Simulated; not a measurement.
Reactions of `[OH][Al]([OH])[SeH]`.

Gas-phase electronic energies from the program, PBE0-D4/def2-TZVP geometries. CCSD(T)/CBS is the MP2 limit (def2-TZVPP, def2-QZVPP) plus CCSD(T) − MP2 in def2-TZVPP, frozen cores. This one scheme is used for every species, atoms too. DFT in def2-TZVPP. Open shells (•) are unrestricted, without spin–orbit coupling. Spin–orbit coupling would lower the free atoms: a little for Al, O; clearly for Se. For Ga, Ge, Se outer-core shells are correlated without core-valence functions, so the limit isn't a true one: a few kJ/mol of doubt a bond, and 10 to 20 or more in all where bonds break to atoms. Scalar relativity is left out up to krypton. Each species was taken in one conformer, which may not be the lowest.

```json
{"reaction": "`[OH][Al]([OH])[SeH]` + H–F → `[OH][Al]([F])[SeH]` + H₂O", "r2SCAN-D4 (kJ/mol)": "-51", "HF/CBS(def2) (kJ/mol)": "-57", "CCSD(T)/CBS(def2) (kJ/mol)": "-51"}
{"reaction": "`[OH][Al]([OH])[SeH]` + NH₃ → `[NH2][Al]([OH])[OH]` + H₂Se", "r2SCAN-D4 (kJ/mol)": "31", "HF/CBS(def2) (kJ/mol)": "23", "CCSD(T)/CBS(def2) (kJ/mol)": "30"}
{"reaction": "`[OH][Al]([OH])[SeH]` + silanol → `[OH][Al]([OH])[O][SiH3]` + H₂Se", "r2SCAN-D4 (kJ/mol)": "-42", "HF/CBS(def2) (kJ/mol)": "-59", "CCSD(T)/CBS(def2) (kJ/mol)": "-43"}
{"reaction": "`[OH][Al]([OH])[SeH]` + PH₃ → `P[SeH]` + `[OH][AlH][OH]`", "r2SCAN-D4 (kJ/mol)": "100", "HF/CBS(def2) (kJ/mol)": "101", "CCSD(T)/CBS(def2) (kJ/mol)": "100"}
{"reaction": "`[OH][Al]([OH])[SeH]` + H₂S → `[OH][Al]([OH])[SH]` + H₂Se", "r2SCAN-D4 (kJ/mol)": "4", "HF/CBS(def2) (kJ/mol)": "6", "CCSD(T)/CBS(def2) (kJ/mol)": "7"}
{"reaction": "`[OH][Al]([OH])[SeH]` → Al• + 3 H• + 2 O• + Se•", "r2SCAN-D4 (kJ/mol)": "2496", "HF/CBS(def2) (kJ/mol)": "1723", "CCSD(T)/CBS(def2) (kJ/mol)": "2513"}
{"reaction": "`[OH][Al]([OH])[SeH]` + `[CH3][GaH][F]` → `[CH3][Ga]([F])[SeH]` + `[OH][AlH][OH]`", "r2SCAN-D4 (kJ/mol)": "4", "HF/CBS(def2) (kJ/mol)": "4", "CCSD(T)/CBS(def2) (kJ/mol)": "2"}
{"reaction": "`[OH][Al]([OH])[SeH]` + `C=N` → `N=C[SeH]` + `[OH][AlH][OH]`", "r2SCAN-D4 (kJ/mol)": "132", "HF/CBS(def2) (kJ/mol)": "150", "CCSD(T)/CBS(def2) (kJ/mol)": "142"}
{"reaction": "`[OH][Al]([OH])[SeH]` + `C[O][GeH]([F])[Cl]` → `C[O][Ge]([F])([Cl])[SeH]` + `[OH][AlH][OH]`", "r2SCAN-D4 (kJ/mol)": "50", "HF/CBS(def2) (kJ/mol)": "59", "CCSD(T)/CBS(def2) (kJ/mol)": "50"}
{"reaction": "`[OH][Al]([OH])[SeH]` + CH₄ → `[CH3][Al]([OH])[SeH]` + H₂O", "r2SCAN-D4 (kJ/mol)": "134", "HF/CBS(def2) (kJ/mol)": "146", "CCSD(T)/CBS(def2) (kJ/mol)": "130"}
```

Largest T1 diagnostic: 0.018, for Al•.

Wall-clock times of runs on species here (2 to 10 atoms): PBE0-D4/def2-TZVPP single point (22 runs), 0.15 to 6.5 s each on 2 to 4 threads, plus one NVIDIA H100 GPU for one of the runs; CCSD(T)/def2-TZVPP single point (22 runs), 0.25 s to 4.2 min each on 2 to 4 threads, plus one NVIDIA H100 GPU for 5 of the runs; MP2/def2-QZVPP single point (11 runs), 4.3 to 29 s each on 2 to 4 threads, plus one NVIDIA H100 GPU for 2 of the runs; PBE0-D4/def2-TZVP vibrational analysis (19 runs), 0.8 s to 2.8 min each on 2 to 4 threads, plus one NVIDIA H100 GPU for one of the runs. They ran on various AMD EPYC, Arm Neoverse and Intel Xeon processors (where recorded). Some hosts and some GPUs were shared, so the times are rough. The program was a development build.
